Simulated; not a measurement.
Trial structure: [O2Si]− (intended: bonds O1–Si2, Si2–O3), bond O1-Si2 stretched by 1.4 A.

```xyz
3

O      2.2626    -0.6060     0.0365
Si    -0.4224     0.6173    -0.0053
O     -1.8401    -0.0112    -0.0312
```
Charge -1, spin multiplicity 2.

Level of theory: PBE/def2-TZVPD, unrestricted.

After 10 energy evaluations the energy has fallen by 3.76 eV and the intended bonds are there. Against the start: Newly counted as bonds: O1–Si2 (2.95 → 1.57 Å). The end point (C2v): minimum.

Final geometry:
```xyz
3

O      1.4491    -0.3224     0.0236
Si     0.0348     0.3663     0.0017
O     -1.4838    -0.0437    -0.0253
```

At the end point <S²> = 0.75. Bonds are judged by distance (1.2 times the sum of covalent radii, 1.32 for bridging hydrogen, 1.5 where pieces are held stiffly; atoms across a flat four-ring of two O, N, S or halogen bridges, and doubly bridged s-block atoms, are not joined).
